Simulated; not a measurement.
Problem. All-electron atom: Ac I in [Rn] 6d1 7s2. Method: Dirac Kohn-Sham, LDA (Slater exchange, Perdew-Wang correlation), spin-unpolarised, spherical densities, point nucleus; open shells are shared between the two j in proportion to 2j + 1; computed with a radial shooting solver on a logarithmic mesh with Libxc functionals. Some entries of the table are withheld. Estimate them.

orbital,occ.,eigenvalue (eV),<r> (bohr)
1s1/2,2,-106810.9,0.01432
2s1/2,2,-19697.98,0.05944
2p1/2,2,-18974.90,(1)
2p3/2,4,-15726.85,(2)
3s1/2,2,-4910.397,0.1547
3p1/2,2,-4582.154,(3)
3p3/2,4,-3840.587,(4)
3d3/2,4,-3313.987,0.1411
3d5/2,6,-3160.962,0.1464
4s1/2,2,-1218.840,0.3377
4p1/2,2,-1072.709,0.3366
4p3/2,4,-882.4811,0.3727
4d3/2,4,-647.7389,0.3712
4d5/2,6,-612.4860,0.3822
4f5/2,6,-304.5360,0.3762
4f7/2,8,-295.6561,0.3817
5s1/2,2,-261.6281,(5)
5p1/2,2,(6),0.7474
5p3/2,4,(7),0.8282
5d3/2,4,-83.4228,0.9452
5d5/2,6,-77.2191,0.9751
6s1/2,2,-40.5806,1.600
6p1/2,2,-25.2787,1.807
6p3/2,4,-18.4849,2.050
7s1/2,2,-4.0842,4.311
6d3/2,0.4,-2.6055,3.430
6d5/2,0.6,-2.2232,3.633

Solution. 
(1) 2p1/2 <r> (bohr): 0.04834
(2) 2p3/2 <r> (bohr): 0.05816
(3) 3p1/2 <r> (bohr): 0.1456
(4) 3p3/2 <r> (bohr): 0.1633
(5) 5s1/2 <r> (bohr): 0.7143
(6) 5p1/2 eigenvalue (eV): -206.5309
(7) 5p3/2 eigenvalue (eV): -163.5657

Cost: the run behind this needed 0.22 s (wall time) on one thread (processor not recorded).
